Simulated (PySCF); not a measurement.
Gas-phase reaction: 2 CF₃Br → Br₂ + C₂F₆

Energies from PySCF, thermal terms from the rigid-rotor harmonic-oscillator model, ideal gas at 1 bar. † marks an energy on the PBE0/def2-TZVP geometry and frequencies; other levels use their own. MP2 freezes the core. 6-31G* has spherical d functions here. All species are closed-shell singlets. B3LYP is the form with VWN-RPA correlation. Br: all electrons, no relativistic terms. MP2 isn't extrapolated to the basis-set limit.

```
level               ΔH°(298 K), kJ
------------------  --------------
B3LYP/6-31G*                   -16
B3LYP/def2-TZVP†                -8
BLYP/def2-TZVP†                 -1
HF/6-31G*                        ?
HF/def2-TZVP†                  -30
MP2/def2-TZVPP†                  ?
PBE/def2-SVP                     1
PBE0/def2-SVP†                  -8
PBE0/def2-TZVP                  -2
LDA/def2-TZVP†                   ?
ωB97M-V/def2-TZVP†               ?
```

Problem. Complete the blanks.

Solution. 
- HF/6-31G*, ΔH°(298 K), kJ: -39
- MP2/def2-TZVPP†, ΔH°(298 K), kJ: 8
- LDA/def2-TZVP†, ΔH°(298 K), kJ: 11
- ωB97M-V/def2-TZVP†, ΔH°(298 K), kJ: -3
